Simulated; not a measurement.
Values are calculated unless marked as measured or tabulated.
Ionisation of neutral actinium, [Rn] 6d1 7s2, to Ac+, [Rn] 7s2, under several functionals. Scalar-relativistic Kohn-Sham, spin-polarised, spherical densities, finite nucleus; open shells are filled with parallel spins first (spin-orbit coupling, left out, can overturn this in heavy ions); a radial shooting solver on a logarithmic mesh with Libxc functionals.

\begin{tabular}{lrrrrrr}
functional & E(Ac) (hartree) & Exc (hartree) & IE (eV) & -e(HOMO) (eV) & <r> HOMO (bohr) & IE error (eV) \\ \hline
exchange-only r2SCAN & -25689.0167 & -439.5840 & 4.271 & 1.712 & 3.605 & -1.109 \\
MS2 meta-GGA & -25690.9625 & -443.0331 & 5.263 & 2.503 & 3.503 & -0.117 \\
r2SCAN & -25694.5416 & -445.1863 & 5.144 & 2.433 & 3.506 & -0.237 \\
\end{tabular}

NIST Atomic Spectra Database: 5.380 eV (measured). Closest: MS2 meta-GGA. The Delta-SCF values span 0.99 eV, the total energies 5.52 hartree. The highest occupied level is 6d. Open shells are spherical and high-spin; term and fine-structure splittings are not resolved. Spin-orbit splitting is averaged out at the scalar-relativistic level.

Timing: 6 timed runs behind this took 0.28 to 0.37 s of wall time each (median 0.29 s), on one thread of Intel Xeon Platinum 8375C. The hosts were shared with other jobs, which can slow a run.
